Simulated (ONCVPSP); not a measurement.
**Logarithmic derivatives: Np, ONCV**

neptunium, optimised norm-conserving Vanderbilt (ONCV), made with ONCVPSP 4.0.1 (PBEsol, fully relativistic). Core [Xe] 4f14 5d10, reference 5f4 6s2 6p6 6d1 7s2. Waves: 6s+7s: rc 2.65 bohr, ncon 3, nbas 7, qcut 3.6 1/bohr, 2 projectors; 6p: rc 2.40 bohr, ncon 4, nbas 8, qcut 6.5 1/bohr, 2 projectors, debl 3.2 Ha; 6d: rc 3.35 bohr, ncon 4, nbas 9, qcut 5.5 1/bohr, 1 projector; 5f: rc 1.80 bohr, ncon 3, nbas 8, qcut 9.9 1/bohr, 3 projectors, debl 3.3 Ha. Local part: polynomial inside 1.65 bohr (lpopt 5, dvloc0 0 Ha). Core correction: Teter function, fcfact 5.75, rcfact 1.25.

Open shells are filled in proportion to 2j + 1.

The phase is arctan(r·R′/R) of the radial function R(r), unwrapped; energies in Ha, scanned from -3 to 5 Ha. A pole is an energy at which the radial function vanishes at the test radius. The pseudo phase is shifted by a multiple of π to meet the all-electron one at the reference energy, and phase errors are pseudo minus all-electron; the curves can meet again beyond the range given. Levels narrower than the energy grid can be missing from the lists of poles.

| channel | radius (bohr) | reference energy (Ha) | poles, all-electron | poles, pseudo | unbroken range about the reference energy with phases within 0.05 rad | phase error 1 Ha above the reference energy (rad) |
| --- | --- | --- | --- | --- | --- | --- |
| s | 2.69 | -0.16 | -1.76, 1.96 | -1.76, 0.44, 2.06 | below 0.3 | -3.118 |
| p3/2 | 2.43 | -0.80 | -0.29, 4.62 | -0.29, 4.49 | the whole range | -0.000 |
| p1/2 | 2.43 | -1.15 | -0.86, 3.77 | -0.86, 3.75 | the whole range | -0.001 |
| d5/2 | 3.40 | -0.08 | 0.24, 2.46 | 0.23, 1.73, 3.53 | below 0.6 | -0.612 |
| d3/2 | 3.40 | -0.10 | 0.18, 2.36 | 0.18, 1.77, 3.57 | below 0.6 | -0.595 |
| f7/2 | 1.83 | -0.14 | 0.47 | 0.47 | the whole range | +0.000 |
| f5/2 | 1.83 | -0.17 | 0.40 | 0.40 | the whole range | +0.000 |

Note: no bound ghost flagged; GHOST(+) flagged for s at 12.3 eV, p3/2 at 151.9 eV, p1/2 at 166.1 eV.

Phases in the f5/2 channel:

```json
{"E (Ha)": "-2.98", "all-electron": "1.278", "pseudo": "1.278"}
{"E (Ha)": "-2.76", "all-electron": "1.262", "pseudo": "1.262"}
{"E (Ha)": "-2.54", "all-electron": "1.242", "pseudo": "1.242"}
{"E (Ha)": "-2.32", "all-electron": "1.219", "pseudo": "1.219"}
{"E (Ha)": "-2.10", "all-electron": "1.190", "pseudo": "1.190"}
{"E (Ha)": "-1.88", "all-electron": "1.152", "pseudo": "1.152"}
{"E (Ha)": "-1.66", "all-electron": "1.103", "pseudo": "1.103"}
{"E (Ha)": "-1.44", "all-electron": "1.032", "pseudo": "1.032"}
{"E (Ha)": "-1.22", "all-electron": "0.923", "pseudo": "0.923"}
{"E (Ha)": "-1.00", "all-electron": "0.737", "pseudo": "0.737"}
{"E (Ha)": "-0.78", "all-electron": "0.374", "pseudo": "0.374"}
{"E (Ha)": "-0.56", "all-electron": "-0.280", "pseudo": "-0.280"}
{"E (Ha)": "-0.34", "all-electron": "-0.906", "pseudo": "-0.906"}
{"E (Ha)": "-0.12", "all-electron": "-1.245", "pseudo": "-1.245"}
{"E (Ha)": "0.10", "all-electron": "-1.427", "pseudo": "-1.427"}
{"E (Ha)": "0.32", "all-electron": "-1.540", "pseudo": "-1.540"}
{"E (Ha)": "0.54", "all-electron": "-1.622", "pseudo": "-1.622"}
{"E (Ha)": "0.76", "all-electron": "-1.689", "pseudo": "-1.689"}
{"E (Ha)": "0.98", "all-electron": "-1.750", "pseudo": "-1.750"}
{"E (Ha)": "1.20", "all-electron": "-1.812", "pseudo": "-1.812"}
{"E (Ha)": "1.42", "all-electron": "-1.881", "pseudo": "-1.881"}
{"E (Ha)": "1.64", "all-electron": "-1.963", "pseudo": "-1.963"}
{"E (Ha)": "1.86", "all-electron": "-2.070", "pseudo": "-2.070"}
{"E (Ha)": "2.08", "all-electron": "-2.220", "pseudo": "-2.220"}
{"E (Ha)": "2.30", "all-electron": "-2.446", "pseudo": "-2.446"}
{"E (Ha)": "2.52", "all-electron": "-2.787", "pseudo": "-2.787"}
{"E (Ha)": "2.74", "all-electron": "-3.232", "pseudo": "-3.232"}
{"E (Ha)": "2.96", "all-electron": "-3.652", "pseudo": "-3.652"}
{"E (Ha)": "3.18", "all-electron": "-3.949", "pseudo": "-3.949"}
{"E (Ha)": "3.40", "all-electron": "-4.141", "pseudo": "-4.141"}
{"E (Ha)": "3.62", "all-electron": "-4.269", "pseudo": "-4.269"}
{"E (Ha)": "3.84", "all-electron": "-4.358", "pseudo": "-4.357"}
{"E (Ha)": "4.06", "all-electron": "-4.423", "pseudo": "-4.423"}
{"E (Ha)": "4.28", "all-electron": "-4.473", "pseudo": "-4.473"}
{"E (Ha)": "4.50", "all-electron": "-4.512", "pseudo": "-4.512"}
{"E (Ha)": "4.72", "all-electron": "-4.545", "pseudo": "-4.544"}
{"E (Ha)": "4.94", "all-electron": "-4.572", "pseudo": "-4.572"}
```

The phases are scanned on a grid, which can step over a narrow ghost, so a range of agreement may be shorter than given.

Cost: the ONCVPSP run behind this took 14 s on one thread (processor not recorded).
